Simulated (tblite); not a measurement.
C₆H₉FOSi.
Numbering: `[CH:1]#[C:2][C@@H:3]1[CH2:4][O:5][CH2:6][C@H:7]([F:8])[SiH2:9]1` (hydrogens: H10 on C1; H11 on C3; H12, H13 on C4; H14, H15 on C6; H16 on C7; H17, H18 on Si9)

Structure used (GFN2-xTB), in Å, numbered top down from 1:
```
atom  x, y, z in Å
C1     3.4069   -0.5817    0.5644
C2     2.2580   -0.6674    0.2380
C3     0.8705   -0.7261   -0.1539
C4     0.5796    0.3378   -1.2303
O5    -0.7606    0.3470   -1.6627
C6    -1.6732    0.9052   -0.7530
C7    -1.9475   -0.0222    0.4357
F8    -2.8164    0.6235    1.3065
Si9   -0.3093   -0.4688    1.3347
H10    4.4165   -0.5252    0.8432
H11    0.6824   -1.7098   -0.5991
H12    0.8662    1.3311   -0.8536
H13    1.1676    0.1283   -2.1288
H14   -2.5917    1.0809   -1.3207
H15   -1.3070    1.8721   -0.3761
H16   -2.4890   -0.9074    0.0838
H17   -0.4624   -1.6932    2.1187
H18    0.1004    0.6819    2.1415
```

All values are computed: GFN2-xTB (tblite) harmonic vibrations without scaling, gas phase. The method is semi-empirical: single wavenumbers can be off by several per cent or more. Modes of hydrogen on silicon can be 10 to 20 % off. One conformer, not necessarily the lowest.

Harmonic wavenumbers (cm⁻¹): 54.4, 111.7, 117.0, 196.3, 243.6, 261.2, 320.5, 361.7, 378.0, 382.8, 440.2, 498.8, 544.6, 554.2, 617.9, 661.6, 665.7, 685.5, 703.8, 756.1, 946.5, 953.3, 1001.2, 1022.6, 1033.9, 1052.7, 1060.2, 1110.1, 1148.8, 1194.2, 1225.2, 1256.8, 1266.1, 1283.7, 1327.8, 1337.9, 1466.8, 1472.6, 2279.3, 2284.6, 2290.4, 2868.0, 2871.4, 2913.7, 2918.4, 2956.0, 2960.3, 3396.2.

A = 2490, B = 948.9, C = 731.3 MHz; mass 144.041 u (most abundant isotopes); point group C1, symmetry number 1.

What is the zero-point energy?

½Σν̃ = 28727 cm⁻¹ = 343.65 kJ/mol.

Give the ideal-gas entropy at 500 K and 1 bar in the rigid-rotor, harmonic-oscillator model (classical rotation).

Translation 181.59, rotation 130.34, vibration 200.01: S = 511.9 J/(mol K).

And Cp and H(500 K) − H(0)?

Cp = 242.37 J/(mol K), of which vibrations give 209.11 (their classical limit is 48 R = 399.1); H(500 K) − H(0) = 70.60 kJ/mol without the zero-point energy, 53.97 from vibrations.

What must be added to the electronic energy to get the Gibbs energy at 500 K and 1 bar?

ZPE + [H(500 K) − H(0)] − T·S = 343.65 + 70.60 − 255.97 = 158.28 kJ/mol.

Blend soft modes into free rotors: weight 1/[1 + (100 cm⁻¹/ν̃)⁴] for the oscillator and the rest for a rotor with moment μB/(μ + B), μ = h/(8π²ν), B = 10⁻⁴⁴ kg m². What vibrational entropy results?

190.32 J/(mol K) in place of 200.01, which changes −T·S at 500 K by +4.84 kJ/mol.

Which modes carry the vibrational entropy at 500 K?

54.4 cm⁻¹: 23.74; 111.7 cm⁻¹: 17.79; 117.0 cm⁻¹: 17.41; 196.3 cm⁻¹: 13.17; 243.6 cm⁻¹: 11.44; 261.2 cm⁻¹: 10.88 J/(mol K); the other 42 give 105.58 together.

How do the functions run with temperature in this model?

```json
{"T (K)": "50", "S (J/(mol K))": "243.8", "Cp (J/(mol K))": "49.0", "H − H(0) (kJ/mol)": "1.95", "G − H(0) (kJ/mol)": "-10.24", "ln q(vib)": "0.32"}
{"T (K)": "100", "S (J/(mol K))": "284.6", "Cp (J/(mol K))": "71.8", "H − H(0) (kJ/mol)": "4.96", "G − H(0) (kJ/mol)": "-23.50", "ln q(vib)": "1.18"}
{"T (K)": "298.15", "S (J/(mol K))": "406.5", "Cp (J/(mol K))": "167.0", "H − H(0) (kJ/mol)": "28.76", "G − H(0) (kJ/mol)": "-92.42", "ln q(vib)": "5.84"}
{"T (K)": "373.15", "S (J/(mol K))": "447.4", "Cp (J/(mol K))": "198.6", "H − H(0) (kJ/mol)": "42.50", "G − H(0) (kJ/mol)": "-124.46", "ln q(vib)": "7.77"}
{"T (K)": "750", "S (J/(mol K))": "622.2", "Cp (J/(mol K))": "300.7", "H − H(0) (kJ/mol)": "139.09", "G − H(0) (kJ/mol)": "-327.58", "ln q(vib)": "17.39"}
{"T (K)": "1000", "S (J/(mol K))": "714.2", "Cp (J/(mol K))": "337.6", "H − H(0) (kJ/mol)": "219.21", "G − H(0) (kJ/mol)": "-494.95", "ln q(vib)": "23.24"}
```

q(vib) and H(0) count from the zero-point level.

Hindered rotation and anharmonicity are outside this model. Other conformers, if any are populated, would add a mixing term that is left out. The structure is chiral; the term R ln 2 for an equal mix with its mirror image is left out.

Time and hardware: the GFN2-xTB harmonic vibrations run behind this (18 atoms in its input) took 0.74 s of wall time on one thread of Arm Neoverse V1. The host was shared with other jobs, which can slow a run.
